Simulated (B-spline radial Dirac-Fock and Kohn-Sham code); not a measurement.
**Energy-loss ionisation edge N1 of Mt**

System: the free meitnerium atom, configuration [Rn] 5f14 6d7 7s2 (predicted ground configuration). Model: the first Born approximation with generalised oscillator strengths from a Dirac-Hartree-Slater potential (longitudinal and transverse terms; continuum final states only, so no white lines or fine structure). Program: a B-spline atomic structure program. The edge is taken at 2698.6 eV (orbital energy of the model).

Input of the calculation (task.json; shells as n, l, electrons):

```json
{"items": [{
  "Z": 109,
  "q": 0,
  "cfg": [[1, 0, 2], [2, 0, 2], [2, 1, 6], [3, 0, 2], [3, 1, 6], [3, 2, 10], [4, 0, 2], [4, 1, 6], [4, 2, 10], [4, 3, 14], [5, 0, 2], [5, 1, 6], [5, 2, 10], [5, 3, 14], [6, 0, 2], [6, 1, 6], [6, 2, 7], [7, 0, 2]],
  "A": 277,
  "rrms": 6.0196,
  "do": "eels",
  "beams": [[60, 50], [60, 100], [80, 5], [80, 20], [80, 100], [120, 10], [120, 20], [120, 100], [200, 5], [200, 20], [200, 50], [200, 100], [300, 10], [300, 100]]
}]}
```

Launch: `python xray2_run.py task.json out`

Partial cross sections σ(β, Δ) in barn, integrated over a window Δ above the edge and up to the collection semi-angle β, for parallel illumination:

```csv
E₀ (kV),β (mrad),Δ = 25 eV,Δ = 50 eV,Δ = 100 eV,Δ = 200 eV,Δ = 300 eV
60,50,2.47,4.87,9.60,18.1,26.0
60,100,4.70,9.44,19.1,37.3,54.2
80,5,0.0791,0.153,0.296,0.538,0.756
80,20,0.891,1.72,3.35,6.19,8.81
80,100,?,?,?,?,?
120,10,0.409,0.794,1.54,2.82,3.96
120,20,1.07,2.09,4.07,7.54,10.7
120,100,4.16,8.37,17.2,34.8,51.2
200,5,0.204,0.398,0.778,1.41,1.96
200,20,1.26,2.45,4.82,8.97,12.8
200,50,2.48,4.94,9.92,19.1,27.7
200,100,3.78,7.60,15.8,33.0,49.1
300,10,0.773,1.50,2.95,5.43,7.70
300,100,3.47,6.98,14.7,31.0,46.4
```

Task: Give the row for 80 kV and 100 mrad.

Result: 4.48 b for 25 eV, 9.02 b for 50 eV, 18.3 b for 100 eV, 36.3 b for 200 eV, 53.0 b for 300 eV.
